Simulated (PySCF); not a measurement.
In(H)(F)2(AsH3) (AsF2H4In), SMILES [AsH3].[F][InH][F] (of its parts, which are bonded in the computed structure), neutral, multiplicity 1. Atoms are numbered in the order given.

```xyz
8

In     0.5532     0.8850     0.2211
H      2.1558     1.2228    -0.2567
F     -0.0437     0.7238     2.0925
F     -1.0488     1.2645    -0.8950
As    -0.5023    -1.6899    -0.5724
H     -0.7609    -1.8337    -2.0567
H     -1.9421    -1.7410    -0.1173
H     -0.1515    -3.1422    -0.2938
```
Charge 0, spin multiplicity 1.

The structure is a stationary point at B3LYP-D3(BJ)/def2-SVP. The structure was generated by enumeration; whether it is a known compound was not checked. The def2 effective core potentials stand for the cores of In; spin–orbit coupling is left out.

All values below come from C-PCM-B3LYP/def2-SVP (PySCF 2.14.0).

The values are the electrostatic part of the solvation free energy, E(continuum) − E(gas) at the gas-phase geometry, in a cavity of scaled van der Waals radii (PySCF's table); cavitation and dispersion terms are not included. A continuum can't describe solvent molecules that bind to the metal. In vacuum the orbital gap is 7.06 eV. The dipole moment in vacuum is 4.27 D.

```json
[
 {"solvent": "water", "ε": "78.36", "ΔG(elec) (kcal/mol)": "-11.7", "dipole (D)": "5.34", "gap (eV)": "6.85"},
 {"solvent": "ethanol", "ε": "24.85", "ΔG(elec) (kcal/mol)": "-11.3", "dipole (D)": "5.30", "gap (eV)": "6.86"},
 {"solvent": "2-propanol", "ε": "19.26", "ΔG(elec) (kcal/mol)": "-11.2", "dipole (D)": "5.29", "gap (eV)": "6.87"}
]
```
